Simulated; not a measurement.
Calculated with an electronic-structure code (gas phase, PBE0-D4/def2-TZVP geometries, no zero-point term in ΔE). CCSD(T)/CBS is the MP2 limit (def2-TZVPP, def2-QZVPP) plus CCSD(T) − MP2 in def2-TZVPP, frozen cores. Functionals use def2-TZVPP. Scalar relativity is left out up to krypton. One conformer a species, not always the lowest.

Consider the cleavage of the Si–Zn bond: `Cl[SiH2][ZnH]` + `CN[SiH2]F` → `CN([SiH2]F)[SiH2]Cl` + `[ZnH2]`.

```csv
level,ΔE (kJ/mol)
ωB97X-V,-45.9
B2PLYP,-43.1
PBE,-23.2
SCS-MP2/def2-TZVPP,-56.5
HF/def2-QZVPP,-44.9
MP2/def2-QZVPP,-56.4
SCS-MP2/def2-QZVPP,-54.1
HF/CBS(def2),-45.0
```

(1) What does CCSD(T)/CBS give? (An estimate is asked.)

Largest T1 diagnostic among the species: 0.016.

Answers

(1) The calculation gave: -47.0 kJ/mol. The listed levels differ from it by 1.1, 3.9, 23.8, -9.5, 2.1, -9.4, -7.1, 2.0 kJ/mol.

From PBE to PBE0 (25 % exact exchange), in def2-TZVPP and without D4, ΔE moves by −5.2 kJ/mol. In def2-TZVPP, CCSD(T) changes the Hartree–Fock value by −7.9 kJ/mol (the triples alone add −2.1 kJ/mol) and MP2 changes it by −14.9 kJ/mol. The D4 term adds −14.0 kJ/mol with B3LYP and −7.9 kJ/mol with PBE0; it sums over pairs of atoms, weighted by their polarisabilities, and B3LYP, whose exchange is more repulsive, gets the larger term.

B3LYP here is the variant with VWN-RPA as its local correlation; programs differ in this.

CCSD(T)/CBS has its own doubt, a few kJ/mol, so smaller differences from it don't rank the levels.

Wall-clock times of runs on species here (3 to 13 atoms): PBE0-D4/def2-TZVPP single point (4 runs), 0.75 to 7 s each on 2 threads, plus one NVIDIA H100 GPU for one of the runs; PBE0-D4/def2-TZVP vibrational analysis (3 runs), 9 s to 3.2 min each on 2 threads. They ran on AMD EPYC 7B13 or AMD EPYC 7R13 (where recorded). Some hosts and some GPUs were shared with other jobs. The program was a development build.
